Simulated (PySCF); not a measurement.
H₂Al₂F₄, singlet, at a GFN2-xTB geometry (such geometries of metal compounds can be far from the true shape).

Here is a job for PySCF.
```python
from pyscf import gto, scf, dft

mol = gto.M(
    atom='''
Al    1.26899936    0.00390037    0.00215817
Al   -1.26899936   -0.00390037   -0.00215817
H    -0.00373604    1.21325691    0.00411433
F     2.02790463    0.00134015    1.44625611
F     2.03278201    0.01114068   -1.43935016
H     0.00373604   -1.21325691   -0.00411433
F    -2.03278201   -0.01114068    1.43935016
F    -2.02790463   -0.00134015   -1.44625611
''',
    basis='sto-3g',
    verbose=4,
)

mf = dft.RKS(mol)
mf.xc = 'pbe'
mf.kernel()
```

**Question.** What does this run give for the dipole moment, HOMO-LUMO gap, number of basis functions, total energy, Mulliken (on the basis functions themselves) charges in atom order?

**Answer.** 
```yaml
dipole_moment: 0.00 D
HOMO-LUMO gap: 5.99 eV
number_of_basis_functions: 40
total_energy: -873.2437 Eh
Mulliken (on the basis functions themselves) charges in atom order: Al1 0.76, Al2 0.76, H3 -0.26, F4 -0.25, F5 -0.25, H6 -0.26, F7 -0.25, F8 -0.25
```
